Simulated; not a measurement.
All-electron atom: Er in [Kr] 4d10 4f12.25 5s2 5p5.75 6s2 (fractional occupations, a model configuration).

All-electron calculation, non-relativistic Kohn-Sham, r2SCAN, spin-polarised, spherical densities, point nucleus; open shells are filled with parallel spins first (spin-orbit coupling, left out, can overturn this in heavy ions); meta-GGA in the generalised Kohn-Sham scheme; relativity is left out, which matters for an element this heavy. Program: a radial shooting solver on a logarithmic mesh with Libxc functionals.

Energy parts (hartree):
| part | energy |
|---|---|
| total | -12501.9853 |
| kinetic | 12498.4054 |
| electron-nucleus | -29742.0201 |
| Hartree | 5007.9821 |
| exchange-correlation | -266.3528 |

Orbitals (lengths in bohr, moments of r in powers of bohr; r(max) is where P^2 peaks):
| orbital | occ. | eigenvalue (hartree) | r(max) | <r> |
|---|---|---|---|---|
| 1s up | 1 | -1966.006 | 0.01479 | 0.02230 |
| 1s down | 1 | -1966.005 | 0.01479 | 0.02230 |
| 2s up | 1 | -317.7202 | 0.08077 | 0.09458 |
| 2s down | 1 | -317.7196 | 0.08077 | 0.09458 |
| 2p up | 3 | -303.0775 | 0.06285 | 0.08016 |
| 2p down | 3 | -303.0765 | 0.06285 | 0.08015 |
| 3s up | 1 | -70.88818 | 0.2234 | 0.2421 |
| 3s down | 1 | -70.84307 | 0.2234 | 0.2421 |
| 3p up | 3 | -64.25798 | 0.2112 | 0.2321 |
| 3p down | 3 | -64.21664 | 0.2112 | 0.2320 |
| 3d up | 5 | -51.93493 | 0.1681 | 0.2051 |
| 3d down | 5 | -51.90511 | 0.1680 | 0.2050 |
| 4s up | 1 | -13.74423 | 0.5077 | 0.5456 |
| 4s down | 1 | -13.66826 | 0.5077 | 0.5457 |
| 4p up | 3 | -11.05841 | 0.5113 | 0.5572 |
| 4p down | 3 | -10.98196 | 0.5113 | 0.5573 |
| 4d up | 5 | -6.24341 | 0.5144 | 0.5866 |
| 4d down | 5 | -6.16639 | 0.5145 | 0.5869 |
| 5s up | 1 | -1.67765 | 1.206 | 1.362 |
| 5s down | 1 | -1.63922 | 1.212 | 1.371 |
| 5p up | 3 | -0.97317 | 1.322 | 1.543 |
| 5p down | 2.75 | -0.94290 | 1.330 | 1.556 |
| 4f up | 7 | -0.27313 | 0.5031 | 0.7850 |
| 4f down | 5.25 | -0.20263 | 0.5040 | 0.8015 |
| 6s up | 1 | -0.13419 | 3.710 | 4.364 |
| 6s down | 1 | -0.13193 | 3.754 | 4.414 |

The highest occupied level is 6s down at -3.590 eV. The spin density at the nucleus is 0.788 e/bohr^3 (1s -0.057, 2s -0.090, 3s -1.781, 4s 0.755, 5s 1.761, 6s 0.201). Summed over all electrons, <r^2> = 81.85 bohr^2, which gives a Langevin (diamagnetic) susceptibility term of -64.8 x 10^-6 cm^3/mol.

Time and hardware: the calculation behind this took 0.25 s on one thread of Arm Neoverse V2. The host was shared with other jobs, which can slow a run.
